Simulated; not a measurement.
Species: Md44+. Configuration: [Kr] 4d10 4f11.

All-electron calculation, scalar-relativistic Kohn-Sham, r2SCAN, spin-polarised, spherical densities, finite nucleus; open shells are filled with parallel spins first (spin-orbit coupling, left out, can overturn this in heavy ions); meta-GGA in the generalised Kohn-Sham scheme; Fermi nuclear charge, rms radius 5.89 fm (estimated from 0.836 A^(1/3) + 0.57 fm). Program: a radial shooting solver on a logarithmic mesh with Libxc functionals.

Energy parts (hartree):
total: -34492.1632
kinetic: 42607.1597
electron-nucleus: -85294.6438
Hartree: 8684.9697
exchange-correlation: -489.6487

Orbitals (lengths in bohr, moments of r in powers of bohr; r(max) is where P^2 peaks):
orbital  occ.  eigenvalue (hartree)      <r^2>    r(max)
1s down     1             -5443.794  0.0001987  0.006773
1s up       1             -5443.794  0.0001987  0.006773
2s up       1             -1109.429   0.002928   0.04152
2s down     1             -1109.426   0.002927   0.04152
2p up       3             -900.2837   0.002772   0.03658
2p down     3             -900.2783   0.002771   0.03658
3s up       1             -335.0989    0.01870    0.1182
3s down     1             -334.8633    0.01869    0.1182
3p up       3             -277.9565    0.02087    0.1234
3p down     3             -277.6960    0.02085    0.1233
3d up       5             -235.5435    0.01752    0.1014
3d down     5             -235.3429    0.01749    0.1014
4s up       1             -132.7605    0.08158    0.2596
4s down     1             -132.4352    0.08171    0.2597
4p up       3             -113.5167    0.09582    0.2804
4p down     3             -113.2273    0.09600    0.2805
4d up       5             -96.96448     0.1002    0.2805
4d down     5             -96.67019     0.1005    0.2807
4f up       7             -81.04038    0.08836    0.2357
4f down     4             -80.68037    0.08873    0.2360
5s up       0             -68.55333     0.2706    0.4949
5s down     0             -68.38746     0.2714    0.4956
5p up       0             -60.84680     0.3179    0.5384
5p down     0             -60.70459     0.3191    0.5393

The highest occupied level is 4f down at -2195.4 eV. The density falls to 0.001 e/bohr^3 at r = 0.91 bohr. For comparison, the ionisation energy in NIST's Atomic Spectra Database is 2110 eV (theoretical). In exact Kohn-Sham theory the highest level is minus the ionisation energy, but local and semilocal functionals leave it too shallow, through self-interaction and a potential that decays too fast; potentials with the right tail come closer. The spin density at the nucleus is -89.7 e/bohr^3 (1s 0.2, 2s -17.9, 3s -317.1, 4s 245.1).

The run behind this took 0.2 s of wall time on one thread (processor not recorded).
